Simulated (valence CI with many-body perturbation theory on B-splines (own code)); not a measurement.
## Ac49+: fill in the table

Level of theory: relativistic CI+MBPT: four valence electrons over a frozen Dirac-Fock core [Kr], a basis of 9 s, 9 p, 10 d, 8 f, 5 g, 3 h, 1 i functions for each j, with the one-electron correlation potential Σ1, the two-electron term Σ2, the three-electron term Σ3, Breit, model QED; selected CI, second order for the rest (own B-spline code, finite nucleus).

The last digits are not significant, and no measured levels were compared; by estimate large intervals hold to a few tenths of a per cent, small ones and those within an open d or f shell to about a per cent. The list stops below the first excitations out of the core. Only levels of the ground parity were solved; by the run's estimate the other parity begins above the list, which can be wrong where configurations are misplaced.

| Level | E (eV) |
| --- | --- |
| (4d3/2^4) J=0 | 0.00 |
| (4d3/2^3 4d5/2) J=1 | 44.17 |
| (4d3/2^3 4d5/2) J=4 | ? |
| (4d3/2^3 4d5/2) J=2 | 52.11 |
| (4d3/2^3 4d5/2) J=3 | 53.64 |
| (4d3/2^2 4d5/2^2) J=2 [a] | 92.77 |
| (4d3/2^2 4d5/2^2) J=0 [a] | 92.83 |
| (4d3/2^2 4d5/2^2) J=4 [a] | ? |
| (4d3/2^2 4d5/2^2) J=3 [a] | 95.31 |
| (4d3/2^2 4d5/2^2) J=5 | ? |
| (4d3/2^2 4d5/2^2) J=6 | ? |
| (4d3/2^2 4d5/2^2) J=1 | 99.85 |
| (4d3/2^2 4d5/2^2) J=3 [b] | 101.29 |
| (4d3/2^2 4d5/2^2) J=4 [b] | 102.01 |
| (4d3/2^2 4d5/2^2) J=2 [b] | 102.68 |
| (4d3/2^2 4d5/2^2) J=2 [c] | 108.99 |
| (4d3/2^2 4d5/2^2) J=4 [c] | 111.44 |
| (4d3/2^2 4d5/2^2) J=2 [d] | 117.83 |
| (4d3/2^2 4d5/2^2) J=0 [b] | ? |
| (4d3/2 4d5/2^3) J=4 [a] | ? |

Levels are named by their leading jj configuration (3d3/2^4 stands for four electrons in 3d with j = 3/2), which in mixed levels can hold well under half, so a name can repeat and another be missing. Letters in brackets count levels of one name in rising energy.

Task: The levels stand in rising order. What does the calculation give for the missing energies?

Result: (4d3/2^3 4d5/2) J=4 50.63; (4d3/2^2 4d5/2^2) J=4 [a] 94.66; (4d3/2^2 4d5/2^2) J=5 97.55; (4d3/2^2 4d5/2^2) J=6 99.40; (4d3/2^2 4d5/2^2) J=0 [b] 126.32; (4d3/2 4d5/2^3) J=4 [a] 143.38.

Run time: the run behind this needed 1.9 min on one thread of Arm Neoverse V2. The host was shared with other jobs, which can slow a run.
